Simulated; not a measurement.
Stepwise reaction of `N#[C][Ge]([Cl])([Cl])[C]#N` with hydrogen, as a gas-phase model of exchange steps in deposition or etching. ΔE in kJ/mol; ΔG adds harmonic PBE0-D4 terms to CCSD(T)/CBS, at 1 bar.

Program: an electronic-structure code. Geometries: PBE0-D4/def2-TZVP. ΔE: electronic, gas phase. CBS: MP2 limit from def2 TZ/QZ plus the TZ coupled-cluster correction, frozen cores. This one scheme is used for every species. Functionals use def2-TZVPP. B3LYP here is the variant with VWN-RPA as its local correlation; programs differ in this. For Ge outer-core shells are correlated without core-valence functions, which leaves a few kJ/mol of doubt a bond. Scalar relativity is left out up to krypton.

| step | reaction | PBE-D4 | B3LYP-D4 | ωB97M-V | CCSD(T)/CBS | ΔG(500 K) |
| --- | --- | --- | --- | --- | --- | --- |
| 2 | `N#[C][GeH]([Cl])[Cl]` + H₂ → `[Cl][GeH2][Cl]` + `C#N` | -11.5 | -14.0 | -14.2 | -12.9 | -10.3 |

(1) Give the row of step 1, `N#[C][Ge]([Cl])([Cl])[C]#N` + H₂ → `N#[C][GeH]([Cl])[Cl]` + `C#N`. (An estimate is asked.)

(2) By hand: ΔE of the 2 steps together at CCSD(T)/CBS.

Answers

(1) The program gave:
| step | reaction | PBE-D4 | B3LYP-D4 | ωB97M-V | CCSD(T)/CBS | ΔG(500 K) |
| --- | --- | --- | --- | --- | --- | --- |
| 1 | `N#[C][Ge]([Cl])([Cl])[C]#N` + H₂ → `N#[C][GeH]([Cl])[Cl]` + `C#N` | -24.4 | -27.3 | -28.5 | -26.9 | -29.9 |

(2) (-26.9) + (-12.9) = -39.8 kJ/mol, or -19.9 kJ/mol a step.

In ΔE each step is higher than the one before. All are downhill at CCSD(T)/CBS. ΔG lies between -29.9 and -10.3 kJ/mol a step. PBE-D4 differs from CCSD(T)/CBS by 1.4 to 2.5 kJ/mol a step. Only this route is followed, and other bonds may react first. Isolated molecules leave out the surface, adducts and barriers. Largest T1 diagnostic: 0.014.

Wall times of runs on species here (2 to 7 atoms): PBE-D4/def2-TZVPP single point (5 runs), 0.1 to 2.9 s each; B3LYP-D4/def2-TZVPP single point (5 runs), 0.1 to 7 s each; PBE0-D4/def2-TZVP relaxation (5 runs), 0.15 to 35 s each; PBE0-D4/def2-TZVP vibrational analysis (5 runs), 0.15 s to 3 min each. They ran on 2 to 4 threads of AMD EPYC 9R45 or Arm Neoverse V2 (where recorded). Some hosts were shared, so the times are rough. The program was a development build.
